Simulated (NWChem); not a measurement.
System meant: AlNH₅O₂Cl; SMILES of its parts N.[OH][Al]([OH])[Cl]

NWChem input:

```
start job
memory heap 200 mb stack 900 mb global 1100 mb
geometry units angstroms noautoz
  Al    -0.023220     0.289584     0.221974
  Cl    -0.276191    -1.850495     0.008082
  O     -1.422498     1.106544     0.828636
  H     -2.102305     0.583002     1.269991
  O      1.560556     0.869985     0.605710
  H      1.896380     0.799684     1.506853
  N      0.055237     0.910907    -1.699182
  H     -0.664655     1.611528    -1.879800
  H     -0.065904     0.141478    -2.358185
  H      0.972041     1.334201    -1.852324
end
basis spherical
  Al library def2-svp
  Cl library def2-svp
  O library def2-svp
  H library def2-svp
  N library def2-svp
end
dft
  xc pbe0
  iterations 4
  mulliken
end
task dft energy
```

End of the output:

```
    Atom       Charge   Shell Charges
 -----------   ------   -------------------------------------------------------
    1 Al  13    12.83   2.00  1.92  0.48  0.18  5.81  0.98  0.71  0.74
    2 Cl  17    17.17   2.00  1.96  1.04  0.80  5.82  2.26  3.28  0.01
    3 O    8     8.28   1.97  0.87  0.61  2.71  2.11  0.01
    4 H    1     0.92   0.56  0.17  0.19
    5 O    8     8.28   1.97  0.87  0.61  2.71  2.11  0.01
    6 H    1     0.92   0.56  0.17  0.19
    7 N    7     6.93   1.97  0.69  0.41  2.22  1.63  0.03
    8 H    1     0.89   0.58  0.19  0.12
    9 H    1     0.89   0.58  0.19  0.12
   10 H    1     0.89   0.58  0.19  0.12

 center of mass
 --------------
 x =  -0.02149724 y =  -0.10162136 z =   0.05221150

 moments of inertia (a.u.)
 ------------------
         873.977009427106           0.000000000000           0.000000000000
           0.000000000000         555.799322852589          -0.000000000000
           0.000000000000          -0.000000000000         915.235938677890

     Multipole analysis of the density
     ---------------------------------

     L   x y z        total         alpha         beta         nuclear
     -   - - -        -----         -----         ----         -------
     0   0 0 0      0.000000    -29.000000    -29.000000     58.000000

     1   1 0 0      0.506308      0.253154      0.253154      0.000000
     1   0 1 0      0.810032      0.405016      0.405016      0.000000
     1   0 0 1     -1.217858     -0.608929     -0.608929      0.000000

     2   2 0 0    -30.119129    -99.162710    -99.162710    168.206291
     2   1 1 0      3.448560     -1.413996     -1.413996      6.276552
     2   1 0 1     -3.952013      0.673243      0.673243     -5.298499
     2   0 2 0    -35.432763   -174.543099   -174.543099    313.653436
     2   0 1 1     -3.097192      1.106817      1.106817     -5.310826
     2   0 0 2    -23.026298    -88.759150    -88.759150    154.492003

 ------------------------------------------------------------------------
 dft energy failed                                                                                  0
 ------------------------------------------------------------------------
 ------------------------------------------------------------------------
  current input line :
    27: task dft energy
 ------------------------------------------------------------------------
 ------------------------------------------------------------------------
 This type of error is most commonly associated with calculations not reaching convergence criteria
 ------------------------------------------------------------------------
 For more information see the NWChem manual at https://nwchemgit.github.io

0:dft energy failed:Received an Error in Communication
```

Task: What is wrong, and how is it mended?

Result: The run did not converge; its last values are not results. Cause: the SCF was allowed too few iterations. This input runs:
```
start job
memory heap 200 mb stack 900 mb global 1100 mb
geometry units angstroms noautoz
  Al    -0.023220     0.289584     0.221974
  Cl    -0.276191    -1.850495     0.008082
  O     -1.422498     1.106544     0.828636
  H     -2.102305     0.583002     1.269991
  O      1.560556     0.869985     0.605710
  H      1.896380     0.799684     1.506853
  N      0.055237     0.910907    -1.699182
  H     -0.664655     1.611528    -1.879800
  H     -0.065904     0.141478    -2.358185
  H      0.972041     1.334201    -1.852324
end
basis spherical
  Al library def2-svp
  Cl library def2-svp
  O library def2-svp
  H library def2-svp
  N library def2-svp
end
dft
  xc pbe0
  iterations 150
  mulliken
end
task dft energy
```
It converges to -910.19974 Ha (PBE0/def2-SVP).
